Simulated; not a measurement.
Species: HTe, charge 1, singlet. This is an excited state: the ground state is a triplet, with two electrons in the degenerate π orbitals. No result for the triplet is given here. HTe+ (parent SMILES [TeH], singlet).
B3LYP-D3(BJ)/def2-TZVP minimum from the program:
```xyz
2

Te     0.0000     0.0000    -0.0316
H      0.0000     0.0000     1.6418
```
Charge +1, spin multiplicity 1.

Total energies in def2-QZVPP, 6 correlated electrons, 9 frozen orbitals. UHF or UKS for unpaired electrons; spin-orbit terms are left out. Cores are frozen in correlated methods (noble-gas shells, and filled d and f shells in the p block). Past Kr the def2 sets carry scalar-relativistic core potentials. Spin-orbit terms, left out, reach several kcal/mol for Br and I, and more for heavier atoms. The restricted determinant of HTe+ (parent SMILES [TeH], singlet) is unstable towards broken spin symmetry in at least one set run. All rows start from the lowest restricted determinant found; a broken-symmetry one lies lower. The singlet needs more than one determinant: the largest double amplitude is 0.35 in CCSD and 0.85 in CCSDT. The CCSDT equations may have other roots here, so CCSDT(Q) is a level to compare with, not a firm reference.

| method | program | energy (Eh) | minus CCSDT(Q) (mEh) |
|---|---|---|---|
| HF | unnamed code | -267.21426 | 155.52 |
| MP2 | unnamed code | -267.32808 | 41.69 |
| CCSD | unnamed code | -267.35543 | 14.34 |
| CCSD(T) | unnamed code | -267.36307 | 6.70 |
| CCSDT(Q) | unnamed code | -267.36977 | 0.00 |

Rough core times of the program's runs on a shared machine: CCSD(T) under 20 s, CCSDT(Q) 2 min.
